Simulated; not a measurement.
Reactions of CH6ClFGeSi (`C[Si](F)(Cl)[GeH3]`).

Calculated with an electronic-structure code (gas phase, PBE0-D4/def2-TZVP geometries, no zero-point term in ΔE). CBS: MP2 limit from def2 TZ/QZ plus the TZ coupled-cluster correction, frozen cores. This one scheme is used for every species, atoms too. For atomizations the MP2-based limit and the directly extrapolated one differ by several kJ/mol either way, and by 10 to 25 for some Ge, Se and Sn compounds, so smaller differences from it don't rank the levels. Open shells (•) are unrestricted, without spin–orbit coupling. Spin–orbit coupling would lower the free atoms: a little for C, Cl, F, Si; clearly for Ge. def2 core potentials past Kr. For Ge, I outer-core shells are correlated without core-valence functions, so the limit isn't a true one: a few kJ/mol of doubt a bond, and 10 to 20 or more in all where bonds break to atoms. Scalar relativity is left out up to krypton.

Task: Order these by ΔE at CCSD(T)/CBS, lowest first. (An estimate is asked.)
A. `C[Si](F)(Cl)[GeH3]` + GeH₄ → `[GeH3][GeH3]` + `C[SiH](F)Cl`
B. `C[Si](F)(Cl)[GeH3]` → `[CH2]` (triplet) + `F[SiH](Cl)[GeH3]`
C. `C[Si](F)(Cl)[GeH3]` → C• + Cl• + F• + Ge• + 6 H• + Si•
D. `C[Si](F)(Cl)[GeH3]` + H–F → `F[Si](F)(Cl)[GeH3]` + CH₄
E. `C[Si](F)(Cl)[GeH3]` + `F[SiH]([SiH3])I` → `C[Si](F)(Cl)I` + `F[SiH]([SiH3])[GeH3]`
F. `C[Si](F)(Cl)[GeH3]` → `C[SiH](F)Cl` + `[GeH2]`
G. `C[Si](F)(Cl)[GeH3]` + H₂ → `C[SiH](Cl)[GeH3]` + H–F
H. `C[Si](F)(Cl)[GeH3]` + H–F → `C[Si](F)(F)[GeH3]` + HCl

Result: D (-140.8 kJ/mol), H (-40.7 kJ/mol), A (-22.2 kJ/mol), E (+3.4 kJ/mol), G (+120.6 kJ/mol), F (+179.5 kJ/mol), B (+493.1 kJ/mol), C (+3748.8 kJ/mol).

Largest T1 diagnostic: 0.013, for `F[SiH]([SiH3])[GeH3]`.

Wall times of runs on species here (2 to 11 atoms): PBE0-D4/def2-TZVP relaxation (17 runs), 0.15 to 48 s each on 2 to 4 threads, plus one NVIDIA H100 GPU for one of the runs; PBE0-D4/def2-TZVP vibrational analysis (16 runs), 0.15 s to 4.2 min each on 2 to 4 threads. They ran on various AMD EPYC, Arm Neoverse and Intel Xeon processors (where recorded). Some hosts and some GPUs were shared with other jobs. The program was a development build.
